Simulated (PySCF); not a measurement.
From results back to the method.

AlMe2(nacnacH), C₅H₁₁AlN₂.
SMILES: `[CH3][Al]1([CH3])[NH]C=CC=[NH]->1`

The closed-shell ground state was solved 3 times with PySCF (density fitting, gas phase), always in the pcSseg-1 (pcSseg-2 on Al) basis (217 functions), with these functionals: B3LYP, PBE and PBE0. One conformer (not necessarily the lowest) at the PBE0-D3(BJ)/def2-SVP geometry, without solvent, vibrations or thermal averaging.

| row | total energy (Eh) | HOMO (eV) | LUMO (eV) | dipole (D) |
| --- | --- | --- | --- | --- |
| P | -548.6221 | -5.00 | -2.21 | 2.91 |
| Q | -548.6713 | -6.07 | -1.35 | 3.11 |
| R | -549.1897 | -5.88 | -1.54 | 3.15 |

Question: Which functional belongs to which row?

Answer: P = PBE, Q = PBE0, R = B3LYP. By rising HOMO–LUMO gap: PBE (GGA) 2.79 eV; B3LYP (global hybrid, 20 % exact exchange) 4.34 eV; PBE0 (global hybrid, 25 % exact exchange) 4.72 eV. Total energies of different functionals aren't bounds to one another; each is stationary for its own functional.

Time and hardware: 3 timed runs behind this (inputs of 19 atoms) needed 36 to 61 s of wall time each, on one thread of AMD EPYC 7R43. The hosts were shared with other jobs, which can slow a run.
